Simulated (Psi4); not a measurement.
Interaction energy of F2 ··· ClF (SMILES FF and FCl). Monomers: optimised at B3LYP-D3(BJ) (def2-TZVP), held rigid. Orientation: a random orientation, not optimised. The monomers approach along the line of their centres of mass (distance R); nothing else relaxes.

Geometry at R = 3.22 Å (first 2 atoms: monomer A):
```
4

F      0.6982     0.0000     0.0000
F     -0.6982     0.0000     0.0000
F      0.3508    -2.2593    -2.3288
Cl    -0.5418    -1.1205    -3.1027
```

Computed with: SCS-MP2/aug-cc-pVTZ = DF-SCS-MP2/aug-cc-pVTZ, frozen core, counterpoise-corrected (Psi4); wB97M-V/def2-TZVP, counterpoise-corrected (Psi4); HF/aug-cc-pVTZ, counterpoise-corrected (Psi4); CCSD(T)/aug-cc-pVDZ = DF-CCSD(T)/aug-cc-pVDZ, frozen core, counterpoise-corrected in Psi4.

Interaction energies in kJ/mol:

```tsv
R / Å	SCS-MP2/aug-cc-pVTZ	wB97M-V/def2-TZVP	HF/aug-cc-pVTZ
2.60	17.66	13.52	25.28
2.85	5.05	2.33	10.14
2.98	2.17	-0.01	6.29
3.22	-0.19	-1.62	2.60
3.42	-0.78	-1.78	1.25
3.59	-0.87	-1.62	0.67
3.92	-0.72	-1.15	0.21
4.19	-0.53	-0.81	0.09
4.73	-0.27	-0.39	0.02
5.40	-0.12	-0.16	0.01
6.45	-0.04	-0.05	0.01
7.73	-0.01	-0.02	0.00
```

Question: Predict the corresponding CCSD(T)/aug-cc-pVDZ column.

Answer: 2.60: 18.28; 2.85: 5.28; 2.98: 2.28; 3.22: -0.21; 3.42: -0.83; 3.59: -0.94; 3.92: -0.78; 4.19: -0.59; 4.73: -0.30; 5.40: -0.13; 6.45: -0.04; 7.73: -0.01 (kJ/mol).
